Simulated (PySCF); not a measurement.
Species: C₃H₁₁AlClN.
SMILES: `C[N+](C)(C)[AlH2-][Cl]`

Torsions of this conformer, `[CH3:1][N+:2]([CH3:3])([CH3:4])[AlH2-:5][Cl:6]`: C1–N2–Al5–Cl6 179°.

The closed-shell ground state was solved at several levels (PySCF, density fitting, gas phase, non-relativistic). Geometry: PBE0-D3(BJ)/def2-SVP; no solvent, vibrations or thermal averaging.

| level | basis functions | total energy (Eh) | HOMO (eV) | LUMO (eV) | gap (eV) | dipole (D) |
| --- | --- | --- | --- | --- | --- | --- |
| PBE0/pcSseg-1 | 171 | -877.8726 | -7.52 | 0.54 | 8.06 | 6.13 |
| B3LYP/def2-SVPD | 219 | -878.1153 | -7.32 | -0.12 | 7.20 | 5.85 |

(1) What might KT2/pcSseg-1 (171 basis functions) give for the same quantities?

(2) Over all these levels, which gives the widest orbital gap and which the narrowest?

(3) How far do the dipole and the HOMO energy spread over the levels?

Answers

(1) Total energy -886.9433 Eh, HOMO -6.31 eV, LUMO -0.43 eV, gap 5.88 eV, dipole 5.91 D.

(2) PBE0/pcSseg-1 (global hybrid, 25 % exact exchange) has the widest, 8.06 eV, and KT2/pcSseg-1 (GGA) the narrowest, 5.88 eV. The two share the basis. From the narrowest to the widest the HOMO moves by -1.21 eV and the LUMO by +0.97 eV.

(3) The dipole runs from 5.85 to 6.13 D (mean 5.96 D) and the HOMO from -7.52 to -6.31 eV.

Wall times with 17 atoms in the input: PBE0/pcSseg-1 NMR shielding, 21 s; KT2/pcSseg-1 NMR shielding, 30 s; TDDFT B3LYP/def2-SVPD, 2.9 min. They ran on one thread (processor not recorded). This isn't a like-for-like benchmark.
